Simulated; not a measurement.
`N[SiH2]C(F)S` + `C[SiH2]OP` → `N[SiH2]OP` + `C[SiH2]C(F)S`  (redistribution)

Isolated molecules relaxed with PBE0-D4/def2-TZVP; ΔE leaves out vibrations. CCSD(T)/CBS adds triple-zeta CCSD(T) − MP2 to the extrapolated MP2 energy (def2 sets, frozen cores). Functionals use def2-TZVPP. Each species was taken in one conformer, which may not be the lowest.

```
    level  ΔE (kcal/mol)
r2SCAN-D4           -2.4
   r2SCAN           -2.4
```

**Question.** What does CCSD(T)/CBS give? (Estimate.)

**Answer.** The calculation gave: -2.6 kcal/mol. The listed levels differ from it by 0.2, 0.2 kcal/mol.

Largest T1 diagnostic among the species: 0.012.

CCSD(T)/CBS has its own doubt, a few kJ/mol and more with outer-core shells, so smaller differences from it don't rank the levels.

Wall times of runs on species here: PBE0-D4/def2-TZVP vibrational analysis (3 runs), 88 s to 3.7 min each. They ran on 2 to 4 threads of Arm Neoverse V1 or Intel Xeon 6975P-C (where recorded). Some shared hosts; development build.
